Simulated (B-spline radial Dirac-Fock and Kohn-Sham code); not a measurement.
**Compton profile of Pa⁶⁷⁺**

System: Pa⁶⁷⁺ in the configuration 1s2 2s2 2p6 3s2 3p6 3d6.

Method: the impulse approximation on Dirac-Fock orbitals of the configuration average with a finite nucleus. Computed with a radial finite-basis atomic code. pz is in atomic units of momentum; subshell profiles are per electron, for a selection of subshells; open shells are spread over both j values by their weights.

```
  pz   J total   J 2s1/2   J 3p3/2   J 3d3/2   J 3d5/2
   0    0.6191    0.0269    0.0360    0.0232    0.0239
0.82    0.6178    0.0269    0.0360    0.0232    0.0239
 1.2    0.6163    0.0268    0.0360    0.0232    0.0239
 1.7    0.6136    0.0267    0.0360    0.0232    0.0239
 2.4    0.6081    0.0264    0.0359    0.0232    0.0239
 3.4    0.5970    0.0260    0.0356    0.0232    0.0239
 4.8    0.5751    0.0251    0.0348    0.0231    0.0238
 6.8    0.5322    0.0234    0.0320    0.0230    0.0237
 9.7    0.4528    0.0203    0.0247    0.0222    0.0227
  14    0.3289    0.0151    0.0123    0.0188    0.0190
  20    0.2014   0.00860   0.00329    0.0116    0.0113
  28    0.1115   0.00331   0.00177   0.00454   0.00418
  39   0.05476  0.000947   0.00143   0.00105  0.000891
  56   0.02188  0.000652  0.000498  0.000124  9.36e-05
  80  0.008302  0.000510  9.33e-05  1.04e-05  6.62e-06
```

J(0) = 0.6191. The 3p3/2 subshell gives the largest part, 23 %.

Mean momentum ⟨p⟩ by subshell (a.u.): 1s1/2 109, 2s1/2 39.0, 2p1/2 50.6, 2p3/2 41.1, 3s1/2 20.3, 3p1/2 24.0, 3p3/2 21.3, 3d3/2 25.4, 3d5/2 24.5.
